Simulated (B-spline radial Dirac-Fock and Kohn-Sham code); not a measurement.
## Binding energies of U⁶⁹⁺ at several levels of theory

System: U⁶⁹⁺, configuration [Ar] 3d5.

The density-functional columns are spherical, spin-unpolarised Dirac-Kohn-Sham results without Breit or QED terms: −ε is minus the orbital energy of the initial state and ΔSCF the difference of two total energies. The reference in the last column comes from multi-electron Dirac-Fock with separately optimised hole states, Breit and Lamb-shift corrections added in first order. All numbers are from a radial atomic solver, in eV; a selection of levels is shown. For the 1s level of heavy atoms much of the gap between ΔSCF and the reference is the Breit and QED part, -736.1 eV here; for other levels the error of the functional can be larger.

```
level    LDA −ε  LDA ΔSCF  Dirac-Fock
   1s  120820.7  121645.7    120909.9
   2s   26708.9   26906.4     26920.6
2p1/2   26008.5   26254.5     26147.0
2p3/2   22145.9   22346.6     22321.4
   3s   10081.2   10163.1     10193.5
3p1/2    9790.7    9878.4      9866.5
3p3/2    8809.6    8888.0      8891.7
   3d    8264.9    8354.7      8346.9
```

Values without a named source are computed, but for edge energies of neutral atoms, which are taken from tables.
